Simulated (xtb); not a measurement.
H2Al2F4, singlet, geometry from GFN2-xTB (such geometries of metal compounds can be far from the true shape); xtb 6.7.1 with GFN1-xTB.

Input for xtb:
```
$ xtb mol.xyz --gfn 1 --ohess --json

# file mol.xyz
8

Al     1.26899936     0.00390037     0.00215817
Al    -1.26899936    -0.00390037    -0.00215817
H     -0.00373604     1.21325691     0.00411433
F      2.02790463     0.00134015     1.44625611
F      2.03278201     0.01114068    -1.43935016
H      0.00373604    -1.21325691    -0.00411433
F     -2.03278201    -0.01114068     1.43935016
F     -2.02790463    -0.00134015    -1.44625611
```

What the program printed (banner, timings and long lists left out):

```
   ID    Z sym.   atoms
    1   13 Al     1, 2
    2    1 H      3, 6
    3    9 F      4, 5, 7, 8

           -------------------------------------------------
          |                Calculation Setup                |
           -------------------------------------------------

           -------------------------------------------------
          |                 G F N 1 - x T B                 |
           -------------------------------------------------

          ...................................................
          :                      SETUP                      :
          :.................................................:
          :  # basis functions                  40          :
          :  # atomic orbitals                  38          :
          :  # shells                           18          :
          :  # electrons                        36          :
          :  # halogen bonds                     0          :
          :  max. iterations                   250          :
          :  Hamiltonian                  GFN1-xTB          :
          :  restarted?                      false          :
          :  GBSA solvation                  false          :
          :  PC potential                    false          :
          :  electronic temp.          300.0000000     K    :
          :  accuracy                    1.0000000          :
          :  -> integral cutoff          0.2500000E+02      :
          :  -> integral neglect         0.1000000E-07      :
          :  -> SCF convergence          0.1000000E-05 Eh   :
          :  -> wf. convergence          0.2000000E-04 e    :
          :  Broyden damping             0.4000000          :
          :  net charge                          0          :
          :  unpaired electrons                  0          :
          ...................................................

 iter      E             dE          RMSdq      gap      omega  full diag
   1    -24.4892316 -0.244892E+02  0.704E+00    4.15       0.0  T
   2    -24.5338770 -0.446454E-01  0.357E+00    3.46       1.0  T
   3    -24.5344050 -0.527954E-03  0.113E+00    3.27       1.0  T
   4    -24.5348549 -0.449918E-03  0.120E-01    3.25       1.0  T
   5    -24.5349335 -0.786282E-04  0.243E-02    3.31       1.5  T
   6    -24.5349400 -0.645184E-05  0.171E-03    3.30      20.7  T
   7    -24.5349400 -0.309555E-07  0.975E-05    3.30     362.6  T
   8    -24.5349400 -0.347313E-10  0.142E-06    3.30   24835.1  T

   *** convergence criteria satisfied after 8 iterations ***

         :::::::::::::::::::::::::::::::::::::::::::::::::::::
         ::                     SUMMARY                     ::
         :::::::::::::::::::::::::::::::::::::::::::::::::::::
         :: total energy             -24.492160828371 Eh    ::
         :: gradient norm              0.026039866091 Eh/a0 ::
         :: HOMO-LUMO gap              3.302004558066 eV    ::
         ::.................................................::
         :: SCC energy               -24.534939999766 Eh    ::
         :: -> electrostatic           0.087182510752 Eh    ::
         :: repulsion energy           0.044809248279 Eh    ::
         :: dispersion energy         -0.002030076883 Eh    ::
         :: halogen bond corr.         0.000000000000 Eh    ::
         :: add. restraining           0.000000000000 Eh    ::
         :: total charge              -0.000000000000 e     ::
         :::::::::::::::::::::::::::::::::::::::::::::::::::::

      -----------------------------------------------------------
     |                   =====================                   |
     |                        A N C O P T                        |
     |                   =====================                   |
     |               Approximate Normal Coordinate               |
     |                Rational Function Optimizer                |
      -----------------------------------------------------------
      -----------------------------------------------------------
     |                   =====================                   |
     |                        A N C O P T                        |
     |                   =====================                   |
     |               Approximate Normal Coordinate               |
     |                Rational Function Optimizer                |
      -----------------------------------------------------------

          ...................................................
          :                      SETUP                      :
          :.................................................:
          :   optimization level            normal          :
          :   max. optcycles                   200          :
          :   ANC micro-cycles                  20          :
          :   degrees of freedom                18          :
          :.................................................:
          :   RF solver                   davidson          :
          :   write xtbopt.log                true          :
          :   linear?                        false          :
          :   energy convergence         0.5000000E-05 Eh   :
          :   grad. convergence          0.1000000E-02 Eh/α :
          :   maxmium RF displ.          1.0000000          :
          :   Hlow (freq-cutoff)         0.1000000E-01      :
          :   Hmax (freq-cutoff)         5.0000000          :
          :   S6 in model hess.         20.0000000          :
          ...................................................

generating ANC from exact Hessian ...
Using Lindh-Hessian (1995)
 Shifting diagonal of input Hessian by    9.2508118453815558E-003
 Lowest  eigenvalues of input Hessian
    0.000000    0.000000    0.000000    0.000000    0.000000    0.000000
    0.010000    0.013622    0.017224    0.021675    0.026283    0.026320
    0.026481    0.035237    0.081918    0.088157    0.146508    0.148072
 Highest eigenvalues
[...]
 * total energy  :   -24.4921608 Eh     change       -0.8526513E-13 Eh
 * total energy  :   -24.4935326 Eh     change       -0.1371787E-02 Eh
 * total energy  :   -24.4943493 Eh     change       -0.8167330E-03 Eh
 * total energy  :   -24.4946973 Eh     change       -0.3479515E-03 Eh
 * total energy  :   -24.4950313 Eh     change       -0.3340265E-03 Eh
 * total energy  :   -24.4950664 Eh     change       -0.3506984E-04 Eh
 * total energy  :   -24.4950708 Eh     change       -0.4417537E-05 Eh
   *** GEOMETRY OPTIMIZATION CONVERGED AFTER 7 ITERATIONS ***
         :: total energy             -24.495070813299 Eh    ::
[...]
                             6 H    0.445     1 Al   0.424
     3   1 H    1.002 --     2 Al   0.445     1 Al   0.445
     4   9 F    1.199 --     1 Al   1.099
     5   9 F    1.199 --     1 Al   1.099
     6   1 H    1.002 --     1 Al   0.445     2 Al   0.445
     7   9 F    1.199 --     2 Al   1.099
     8   9 F    1.199 --     2 Al   1.099
 ---------------------------------------------------------------------------

Topologies differ in total number of bonds
Writing topology from bond orders to xtbtopo.mol

 dipole moment from electron density (au)
     X       Y       Z
   0.0000   0.0000  -0.0000  total (Debye):    0.000

           -------------------------------------------------
          |               Frequency Printout                |
           -------------------------------------------------
 projected vibrational frequencies (cm⁻¹)
eigval :       -0.00    -0.00    -0.00     0.00     0.00     0.00
eigval :     -293.83    70.44    85.73   149.00   151.14   193.88
eigval :      205.08   351.46   580.35   646.12   695.92   705.12
eigval :      708.70   757.77   770.53   999.65  1141.70  1365.82
 reduced masses (amu)
   1: 19.89   2: 20.55   3: 21.40   4: 21.33   5: 20.67   6: 21.31   7: 23.53   8: 19.27
   9: 19.00  10: 21.79  11: 19.16  12: 22.92  13: 21.10  14: 23.00  15:  1.38  16: 21.31
  17: 22.62  18:  3.04  19:  3.60  20: 23.04  21: 21.13  22:  1.59  23:  2.08  24:  1.20
 IR intensities (km·mol⁻¹)
   1:  0.00   2:  0.00   3:  0.00   4:  0.00   5:  0.00   6:  0.00   7:  0.00   8: 11.50
   9:  0.00  10:  0.00  11:  0.00  12:173.89  13:116.98  14:  0.00  15:  0.00  16:360.62
  17:  0.00  18:  0.00  19: 73.10  20:  0.00  21:582.99  22:786.91  23:910.22  24:  0.00
 Raman intensities (Ä⁴*amu⁻¹)
   1:  0.00   2:  0.00   3:  0.00   4:  0.00   5:  0.00   6:  0.00   7:  0.00   8:  0.00
   9:  0.00  10:  0.00  11:  0.00  12:  0.00  13:  0.00  14:  0.00  15:  0.00  16:  0.00
  17:  0.00  18:  0.00  19:  0.00  20:  0.00  21:  0.00  22:  0.00  23:  0.00  24:  0.00
 output can be read by thermo (or use thermo option).
 writing <g98.out> molden fake output.
 recommended (thermochemical) frequency scaling factor: 1.0
           -------------------------------------------------
          |             Thermodynamic Functions             |
           -------------------------------------------------

d2h symmetry found (for desy threshold:  0.10E+00) used in thermo

          ...................................................
          :                      SETUP                      :
          :.................................................:
          :  # frequencies                          17      :
          :  # imaginary freq.                       1      :
          :  linear?                             false      :
          :  only rotor calc.                    false      :
          :  symmetry                              d2h      :
          :  rotational number                       4      :
          :  scaling factor                  1.0000000      :
          :  rotor cutoff                   50.0000000 cm⁻¹ :
          :  imag. cutoff                  -20.0000000 cm⁻¹ :
          :.................................................:

    mode    ω/cm⁻¹     T·S(HO)/kcal·mol⁻¹    T·S(FR)/kcal·mol⁻¹   T·S(vib)
   ------------------------------------------------------------------------
       1     70.44    -1.23463 ( 79.75%)    -0.95482 ( 20.25%)    -1.17798
       2     85.73    -1.11963 ( 89.63%)    -0.89667 ( 10.37%)    -1.09651
       3    149.00    -0.80050 ( 98.75%)    -0.73298 (  1.25%)    -0.79966
       4    151.14    -0.79244 ( 98.82%)    -0.72877 (  1.18%)    -0.79169
       5    193.88    -0.65306 ( 99.56%)    -0.65500 (  0.44%)    -0.65307
       6    205.08    -0.62225 ( 99.65%)    -0.63838 (  0.35%)    -0.62231
   ------------------------------------------------------------------------

   temp. (K)  partition function   enthalpy   heat capacity  entropy
                                   cal/mol     cal/K/mol   cal/K/mol   J/K/mol
 298.15  VIB   163.                 3270.249     19.304     20.817
         ROT  0.111E+06              888.752      2.981     26.065
         INT  0.181E+08             4159.002     22.285     46.882
         TR   0.147E+28             1481.254      4.968     40.527
         TOT                        5640.2557    27.2535    87.4088   365.7185

       T/K    H(0)-H(T)+PV         H(T)/Eh          T*S/Eh         G(T)/Eh
   ------------------------------------------------------------------------
    298.15    0.898832E-02    0.308095E-01    0.415308E-01   -0.107212E-01
   ------------------------------------------------------------------------

         :::::::::::::::::::::::::::::::::::::::::::::::::::::
         ::                  THERMODYNAMIC                  ::
         :::::::::::::::::::::::::::::::::::::::::::::::::::::
         :: total free energy         -24.505792046017 Eh   ::
         ::.................................................::
         :: total energy              -24.495070813299 Eh   ::
         :: zero point energy           0.021821202517 Eh   ::
         :: G(RRHO) w/o ZPVE           -0.032542435235 Eh   ::
         :: G(RRHO) contrib.           -0.010721232718 Eh   ::
         :::::::::::::::::::::::::::::::::::::::::::::::::::::
imag cut-off (cm-1) :    5.00
 found            1  significant imaginary frequency
 writing imag mode distorted coords to xtbhess.xyz
 for further optimization.

optimized geometry written to: xtbopt.xyz

           -------------------------------------------------
          | TOTAL ENERGY              -24.495070813299 Eh   |
          | TOTAL ENTHALPY            -24.464261291176 Eh   |
          | TOTAL FREE ENERGY         -24.505792046017 Eh   |
          | GRADIENT NORM               0.000684611144 Eh/α |
          | HOMO-LUMO GAP               3.722951339467 eV   |
           -------------------------------------------------

normal termination of xtb
```
